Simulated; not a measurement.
Ga2(mu-NMe2)2(H)4 (C₄H₁₆Ga₂N₂), SMILES C[N](C)[GaH2].C[N](C)[GaH2] (of the two monomers; the molecule is their bridged dimer), neutral, multiplicity 1.

The structure is a stationary point at r2SCAN-D4/def2-SVP. The isomer is the one that the SMILES or the coordinates give; other isomers of the formula were not compared.

Two levels are set side by side: PBE/def2-SVPD and PBE0/def2-SVPD. Energy differences of separate SCF runs at the same geometry; the states with an electron removed or added have multiplicity 2 and 2. Differences are taken from unrounded values.

| quantity | PBE0 |
|---|---|
| vertical ionisation energy (eV) | 8.75 |
| vertical singlet–triplet gap (eV) | 5.74 |

What does PBE give, and how far is it from PBE0? (An estimate is asked for; the answer gives what the named calculation found.)


| quantity | PBE | PBE minus PBE0 |
|---|---|---|
| vertical ionisation energy (eV) | 8.30 | -0.44 |
| vertical singlet–triplet gap (eV) | 5.07 | -0.67 |
